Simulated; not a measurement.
Coherent X-ray form factor from a spherical all-electron density. All-electron calculation, scalar-relativistic Kohn-Sham, PBEsol, spin-polarised, spherical densities, finite nucleus; Fermi nuclear charge, rms radius of each element as measured or else 0.836 A^(1/3) + 0.57 fm. Program: a radial shooting solver on a logarithmic mesh with Libxc functionals.

sin(theta)/lambda (1/angstrom),f0 (electrons)
0.05,74.718
0.1,73.885
0.15,72.541
0.2,70.746
0.25,68.578
0.3,66.123
0.4,60.711
0.5,55.163
0.6,49.949
0.8,41.300
1,34.854
1.25,28.679
1.5,23.786
2,17.300

The species is in the configuration that NIST lists as its ground one. Which atom or ion scatters so?

Answer. The protactinium ion Pa16+, [Xe] 4f14 5d7. Extrapolating in s^2 from the first two rows gives f0(0) = 75.0, near the electron count 75; among species with that count, the fall with angle is slower the higher Z, and the table is that of Z = 91; from so few rows the species is fixed only to a neighbour or two.

The run behind this took 0.26 s of wall time on one thread (processor not recorded).
